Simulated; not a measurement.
The gradient vanishes at this geometry of [TiH3]+ (point group D3h).

```xyz
4

Ti     0.0000     0.0000     0.0000
H     -0.8313     0.0000     1.4399
H     -0.8313     0.0000    -1.4399
H      1.6626     0.0000     0.0000
```
Charge +1, spin multiplicity 1.

Q: Minimum or saddle, according to PBE/def2-TZVP, restricted?

A: First-order saddle, 569i cm⁻¹. Vibrational wavenumbers (cm⁻¹): 569i, 868, 868, 1776, 1788, 1788. The lowest imaginary mode moves mainly H2, H3, H4. Stepping along it and relaxing lowers the energy by 0.213 eV: the bonds are kept, in a shape that is pyramidal, angles summing to 320° (that point against this one: sorted bond angles differing by up to 13°), and the point group is then C3v (minimum).
